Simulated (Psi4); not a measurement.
BiCl3, singlet, geometry from GFN2-xTB (such geometries of metal compounds can be far from the true shape) (core potentials on Bi); TPSS/def2-SV(P) in Psi4 1.11.

This input is right and runs as meant.

The Psi4 input:
```
memory 2 GB

molecule mol {
0 1
  Bi   -0.004281   -0.000675    0.502838
  Cl   -1.831625   -0.993022   -0.835331
  Cl    0.065342    2.090491   -0.815044
  Cl    1.787184   -1.094175   -0.804658
}

set basis def2-sv(p)
set reference rks

energy('tpss')
print_variables()
```

It converges to -1594.92442 Eh.

Edit:
```diff
-}
```

What does the program do after this edit?

The molecule block isn't closed. The program stops before any SCF cycle: `SyntaxError: '{' was never closed`.

Edit:
```diff
-energy('tpss')
+enrgy('tpss')
 print_variables()
```

What happens when this is run?

The driver's name is misspelt. The program stops before any SCF cycle: `NameError: name 'enrgy' is not defined`.

Edit:
```diff
 set reference rks
+set maxiter 3
```

What does the program do after this edit?

maxiter is too small. The run doesn't converge: `Could not converge SCF iterations in 3 iterations.`.

Edit:
```diff
 set reference rks
+set scf_type dff
```

What happens when this is run?

scf_type has a value that isn't offered. The program stops before any SCF cycle: `Fatal Error: DFF is not a valid choice`.
